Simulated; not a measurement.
Series Ru(CO)4X2: PBE0-D4/def2-SVP single points on relaxed structures, gas phase. Core potentials for Ru, Sn, no spin–orbit coupling. Binding counts from free atoms in the multiplicity of their measured ground term, without zero-point energy. Singlets are spin-restricted. Names give formal oxidation states. The structures are stationary points that may keep the symmetry of their start.

```csv
species,atoms,state,geometry,HOMO (eV),LUMO (eV),gap (eV),binding per atom (eV),point group (within 0.1 Å)
cis-RuBr2(CO)4 (RuC4Br2O4),11,singlet,PBE-D4/def2-SVP,-7.40,-2.70,4.69,5.32,C2v
cis-Ru(CN)2(CO)4 (RuC6N2O4),13,singlet,PBE-D4/def2-SVP,-8.64,-2.63,6.01,5.91,C2v
trans-Ru(SiCl3)2(CO)4 (Si2RuC4Cl6O4),17,singlet,r2SCAN-D4/def2-SVP,-7.59,-2.43,5.16,4.86,Ci
trans-Ru(SnMe3)2(CO)4 (C10H18O4RuSn2),35,singlet,PBE-D4/def2-SVP,-6.11,-1.56,4.55,4.34,–
```

The gap (eV) runs from 4.55 (trans-Ru(SnMe3)2(CO)4) to 6.01 (cis-Ru(CN)2(CO)4).

Timing: 11 of the runs behind this (inputs of 11 to 35 atoms) took 3.6 to 37 s of wall time each (median 12 s), on 2 threads of AMD EPYC 7R13, plus one NVIDIA H100 GPU for 9 of the runs. The hosts and some GPUs were shared, and the program was a development build.
